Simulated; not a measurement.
## Energy profile

The step: CH₅BClN ([CH3][B]([NH2])[Cl]) → BNHCl ([NH][B][Cl]) + CH₄; bonds formed: C2–H4; bonds broken: B1–C2, N3–H4 (atoms numbered as in the saddle structure below).

```json
{"atom": "B1", "x (Å)": "-0.5709", "y (Å)": "-0.4626", "z (Å)": "-0.3248"}
{"atom": "C2", "x (Å)": "0.5446", "y (Å)": "0.9076", "z (Å)": "0.1156"}
{"atom": "N3", "x (Å)": "-0.2551", "y (Å)": "-1.5246", "z (Å)": "0.4082"}
{"atom": "H4", "x (Å)": "0.5002", "y (Å)": "-0.2786", "z (Å)": "0.5668"}
{"atom": "Cl5", "x (Å)": "-1.6941", "y (Å)": "0.0734", "z (Å)": "-1.5739"}
{"atom": "H6", "x (Å)": "0.9797", "y (Å)": "1.1196", "z (Å)": "-0.8579"}
{"atom": "H7", "x (Å)": "-0.1858", "y (Å)": "1.6525", "z (Å)": "0.4220"}
{"atom": "H8", "x (Å)": "1.3663", "y (Å)": "0.9488", "z (Å)": "0.8478"}
{"atom": "H9", "x (Å)": "-0.6849", "y (Å)": "-2.4362", "z (Å)": "0.3964"}
```

Electronic energies by CCSD(T) at an estimated basis limit (MP2 extrapolated from triple and quadruple zeta, plus CCSD(T) − MP2 in triple zeta), on PBE0-D4/def2-TZVP structures; CH5BClN, closed shell; no counterpoise correction. Computed with an electronic-structure code (basis: def2-TZVPP and def2-QZVPP); correlated methods freeze the cores. Extrapolation: Hartree–Fock as exp(−7.88 √X), correlation as X^−2.97.

(1) Give the profile in eV, counted from the start structure. (An estimate is asked for; the value comes from the calculation.)

No T1 diagnostic of these runs exceeds 0.014.

## Answers

(1) Computed:
| point | eV |
| --- | --- |
| start structure | 0.000 |
| saddle | 3.674 |
| end structure | 1.805 |
| separated: BNHCl (linked as [NH][B][Cl]; B1, N3, Cl5, H9; singlet) + CH4 (C2, H4, H6, H7, H8; singlet) | 1.844 |

For scale, one of the runs: CCSD(T)/def2-TZVPP, 205 basis functions, launched by `dft run in.yaml --threads 4 --pin off --events-out ev --progress --plain --max-ram 9574MiB`. Time: 40 s of wall clock on 4 CPU threads of an Arm Neoverse V1; the host was shared. Peak host memory: 2.7 GiB.
